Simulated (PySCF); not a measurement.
**Computed properties of propan-2-ylcyclopropane (C₆H₁₂), SMILES CC(C)C1CC1**

propan-2-ylcyclopropane (C6H12), SMILES C1CC1C(C)C. Coordinates come from a B3LYP-D3(BJ)/def2-SVP optimisation. One conformer was computed; it need not be the lowest. All values are computed for the isolated molecule unless a solvent is named; none is compared with measurement here.

**Structure.** All 48 harmonic modes at B3LYP-D3(BJ)/def2-SVP (PySCF) are real, so it is a minimum. With heavy atoms numbered as in [CH3:1][CH:2]([CH3:3])[CH:4]1[CH2:5][CH2:6]1, the shortest bond between them is C4–C5 at 1.506 Å and the longest C1–C2 at 1.534 Å.

**Vibrations.** The strongest infrared lines (harmonic, unscaled, degenerate partners summed) lie at 3107 cm⁻¹ (51 km/mol, H 91 %, C 9 %), 3123 cm⁻¹ (31 km/mol, H 95 %), 3003 cm⁻¹ (29 km/mol, H 92 %). The softest mode is at 57 cm⁻¹ and the zero-point energy is 103.8 kcal/mol.

**Electronic structure.** B3LYP/def2-TZVP (PySCF) places the frontier levels at -7.61 and 0.93 eV, a gap of 8.54 eV, and gives a dipole moment of 0.20 D and a mean polarisability of 71.6 bohr³. PBE/def2-TZVP (PySCF) at the same geometry gives -6.54 and 0.45 eV, so its gap is 1.55 eV narrower. An orbital gap is neither the optical nor the fundamental gap.

**Excitations.** TDA-CAM-B3LYP/def2-SVPD (PySCF) has S1 at 7.82 eV (159 nm, f = 0.006, weak); the most intense of the 6 singlets computed lies at 8.54 eV (f = 0.03). T1 (TDA) is at 7.64 eV, 0.18 eV under S1. TDA-PBE/def2-SVPD (PySCF) puts S1 at 6.75 eV. No vertical singlet excitation falls in the visible range (under 3.1 eV).

**NMR.** GIAO shifts at KT2/pcSseg-1 (PySCF) (non-relativistic, atoms alike by connectivity averaged): ¹³C from 3.3 to 33.5 ppm against TMS; ¹H from 0.5 to 2.4 ppm against TMS.

**Solvation.** SMD-B3LYP/def2-SVP (PySCF) gives 1.5 kcal/mol in water, -4.3 kcal/mol in chloroform, -3.7 kcal/mol in acetone (1 M in both phases, gas-phase geometry); of these solvents chloroform holds the molecule best.
